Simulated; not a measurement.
```xyz
12

O     2.232    0.327   -1.073
Si    0.596    0.205   -1.002
C    -0.276    0.966    0.454
B    -0.686   -0.556    0.715
S    -1.798   -1.302    1.932
N     0.011   -1.268   -0.295
H     2.621    0.525   -1.925
H     0.067    0.470   -2.370
H     0.391    1.382    1.212
H    -1.092    1.667    0.274
H    -2.098   -0.163    2.573
H     0.032   -2.253   -0.493
```

Total charge 0; spin multiplicity 1.

Question: List the r2SCAN/def2-TZVPP orbital energies in eV (the Gaussian-basis code of the program). (Estimate.)

Answer: The calculation gave: Occupied: -2408.87, -1791.61, -515.92, -384.98, -272.22, -213.33, -180.92, -157.41, -157.29, -157.22, -141.91, -96.80, -96.78, -96.74, -26.54, -22.70, -18.91, -17.92, -14.26, -13.68, -12.11, -11.15, -10.32, -9.53, -9.43, -9.05, -8.43, -8.08, -7.79, -6.77, -6.36. Lowest empty: -0.10, 0.09, 0.46, 0.78, 1.28, 1.87, 2.31, 2.62.
